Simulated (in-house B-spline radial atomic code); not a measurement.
## Lr³⁺: [Rn] 5f14

Method: Dirac-Kohn-Sham PBEsol, spherical fractional occupations, Fermi nucleus of rms radius 5.94651 fm. Calculated with a B-spline radial code for spherical atoms.

Screening seen three ways: the hydrogenic charge with the same mean radius, Z_r = [3n² - l(l+1)]/(2<r>), the one with the same energy, Z_e = n√(-2ε), and Slater's rules. Values are occupation-weighted means over j. An effective charge above Z reflects the relativistic contraction of the inner shells.

```
shell  electrons   ε (eV)  <r> (bohr)     Z_r     Z_e  Slater
   1s          2  -153230     0.01144  131.15  106.12  102.70
   2s          2   -29955     0.04705  127.51   93.84   98.85
   2p          6   -24510     0.04523  110.54   84.89   98.85
   3s          2    -7841      0.1234  109.41   72.02   91.75
   3p          6  -6338.4       0.129   96.87   64.75   91.75
   3d         10  -4950.7      0.1201   87.40   57.23   81.85
   4s          2  -2140.8      0.2657   90.34   50.17   75.25
   4p          6  -1643.7      0.2886   79.69   43.97   75.25
   4d         10  -1133.5      0.3015   69.66   36.51   63.85
   4f         14  -674.38      0.2903   62.00   28.16   52.45
   5s          2  -520.14       0.536   69.97   30.92   45.35
   5p          6  -356.46      0.6053   60.30   25.59   45.35
   5d         10  -182.85      0.7037   49.03   18.33   31.85
   6s          2  -95.996       1.175   45.98   15.94   13.35
   6p          6  -57.554        1.47   36.05   12.34   13.35
   5f         14  -37.186      0.9874   31.90    8.27   20.45
```

The least bound orbital is 5f7/2 at -36.04 eV, while the most diffuse is 6p3/2 (<r> = 1.558 bohr against 1.001 bohr): energy order and size order differ.

Spin-orbit splittings of the orbital energies (j = l + 1/2 above j = l - 1/2 when positive): 2p 6827 eV, 3p 1619 eV, 3d 303.5 eV, 4p 445.2 eV, 4d 77.59 eV, 4f 21.93 eV, 5p 118.5 eV, 5d 17.34 eV, 6p 18.78 eV, 5f 2.671 eV.

For the 1s electron the small component carries 16.7 % of the norm, the zero-frequency Breit interaction raises the level by 766.3 eV, self-energy by 565.3 eV, and vacuum polarisation lowers it by 169.2 eV.

The calculation behind this took 2.5 s on one thread (processor not recorded).
